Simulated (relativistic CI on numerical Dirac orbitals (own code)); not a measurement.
Method of calculation: Dirac-Coulomb-Breit CI, orbitals from a KLI potential per configuration, a model potential for QED, unscaled Slater integrals (own radial code, finite nucleus).

The strongest absorption lines from the ground level of an ion, among the configurations computed and to levels below about 814 eV (vacuum wavelength in nm, gf): 2.8866 (1.8), 2.8925 (2.4), 2.8975 (3.8), 3.0627 (0.08), 3.5675 (0.65), 4.6781 (2.6), 4.7600 (1.3), 5.1512 (0.14).

**Question.** Which ion is it?
A. Rn⁵¹⁺
B. Pt⁴³⁺
C. Th⁵⁵⁺
D. Rn⁴⁹⁺

**Answer.** A. Rn⁵¹⁺ has 35 electrons and the ground level 4s²4p⁵ ²P°3/2; the strongest line goes to 4s²4p⁴4d ²D5/2. The pattern of lines fixes the number of electrons, and along that sequence the line energies rise steadily with the charge (about as its square where n changes within one kind of shell, about linearly where n is kept but much faster in heavy ions where fine structure, which grows about as Z⁴, sets the gap, and irregularly where shells cross), which fixes Z. Configurations outside the model, such as inner-shell arrays, can give stronger lines. At this charge energies of transitions that change n are usually good to better than 1 %, and those within a shell (Δn = 0) to a few per cent.

LS names give the leading component of a level, which can be under half, so a name can repeat, a term be missing and a line seem to break the LS rules.

The run behind this took 1.4 s (wall time) on one thread of Arm Neoverse V2. The host was shared with other jobs, which can slow a run.
